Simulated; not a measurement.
Results of a calculation; reference values are marked as such.
Species: Pa I. Configuration: [Rn] 5f2 6d1 7s2.

Level of theory: scalar-relativistic Kohn-Sham, PBE, spin-unpolarised, spherical densities, finite nucleus; Fermi nuclear charge, rms radius 5.6995 fm; hard spherical wall at 10 bohr (a radial shooting solver on a logarithmic mesh with Libxc functionals).

Energy parts (hartree):
part                       energy
total                 -27190.5849
kinetic                31795.2506
electron-nucleus      -68669.1823
Hartree                10145.8267
exchange-correlation    -462.4799

Orbitals (lengths in bohr, moments of r in powers of bohr; r(max) is where P^2 peaks):
orbital	occ.	eigenvalue (hartree)	r(max)	<r>	<r^2>
1s	2	-4148.570	0.008291	0.01388	0.0002701
2s	2	-772.5238	0.04913	0.05827	0.004041
2p	6	-644.6345	0.04184	0.05412	0.003591
3s	2	-194.2995	0.1390	0.1503	0.02588
3p	6	-158.6730	0.1414	0.1543	0.02762
3d	10	-127.1292	0.1156	0.1403	0.02299
4s	2	-49.12874	0.3097	0.3260	0.1199
4p	6	-37.47832	0.3304	0.3506	0.1395
4d	10	-25.53796	0.3337	0.3642	0.1526
4f	14	-12.81656	0.2908	0.3622	0.1539
5s	2	-10.80581	0.6465	0.6823	0.5201
5p	6	-7.23118	0.7179	0.7680	0.6617
5d	10	-3.41587	0.8150	0.9066	0.9336
5f	2	-0.08025	1.112	1.614	3.361
6s	2	-1.66886	1.384	1.510	2.547
6p	6	-0.81700	1.653	1.864	3.914
6d	1	-0.08138	2.470	3.275	12.62
6f	0	0.14999	6.536	6.241	41.56
7s	2	-0.14759	3.564	4.069	18.50
7p	0	-0.02748	4.826	5.192	29.43
7d	0	0.11665	6.823	6.021	40.57

The highest occupied level is 5f at -2.184 eV. The pressure on the wall is 0.0689 GPa. The electron density at the nucleus is 6.298e+06 e/bohr^3 (large components only). The density falls to 0.001 e/bohr^3 at r = 5.43 bohr. Summed over all electrons, <r^2> = 104.5 bohr^2, which gives a Langevin (diamagnetic) susceptibility term of -82.8 x 10^-6 cm^3/mol.

The run behind this took 0.23 s on one thread (processor not recorded).
